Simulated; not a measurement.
Start from `C[NH][Al]([F])[F]` and change one atom or group to get `C=[CH][Al]([F])[F]`.

PBE0-D4/def2-TZVP geometries, multiplicity 1. Each molecule was computed in one conformer, which needn't be the lowest.

```csv
property,`C[NH][Al]([F])[F]`
LUMO energy (PBE/def2-TZVPP) / eV,-1.48
LUMO energy (PBE0/def2-TZVPP) / eV,-0.60
size of the dipole moment (PBE/def2-TZVPP) / D,2.52
LUMO energy (B3LYP/def2-TZVPP) / eV,-0.94
HOMO energy (PBE/def2-TZVPP) / eV,-5.89
zero-point energy (PBE0-D4/def2-TZVP) / kJ/mol,157.3
```

(1) What does the change do to each property? (Best estimate.)

## Answers

(1) The calculation gave: 
| property | `C=[CH][Al]([F])[F]` | shift |
| --- | --- | --- |
| LUMO energy (PBE/def2-TZVPP) / eV | -2.29 | -0.81 |
| LUMO energy (PBE0/def2-TZVPP) / eV | -1.36 | -0.76 |
| size of the dipole moment (PBE/def2-TZVPP) / D | 2.33 | -0.19 |
| LUMO energy (B3LYP/def2-TZVPP) / eV | -1.59 | -0.65 |
| HOMO energy (PBE/def2-TZVPP) / eV | -7.46 | -1.57 |
| zero-point energy (PBE0-D4/def2-TZVP) / kJ/mol | 124.3 | -33.0 |

With PBE0 the HOMO falls by 1.30 eV and the LUMO falls by 0.76 eV, so the gap widens by about 0.54 eV. PBE moves the HOMO by -1.57 eV and ωB97M-V by -1.21 eV. The zero-point energy changes by -33.0 kJ/mol with -3 modes. Dipoles are sizes alone; their direction can turn.

B3LYP here is the variant with VWN-RPA as its local correlation; programs differ in this.

Positive LUMOs are unbound, so they and the gaps depend on the basis.

Wall-clock times of runs on species here (8 to 9 atoms): PBE0-D4/def2-TZVPP single point (2 runs), 3 to 5 s each; B97M-V/def2-TZVPP single point (2 runs), 8.5 to 13 s each; wB97M-V/def2-TZVPP single point (2 runs), 10 to 17 s each; PBE0-D4/def2-TZVP relaxation (2 runs), 22 to 49 s each; PBE0-D4/def2-TZVP vibrational analysis (2 runs), 1.9 to 3.8 min each. They ran on 2 threads (processor not recorded). The program was a development build.
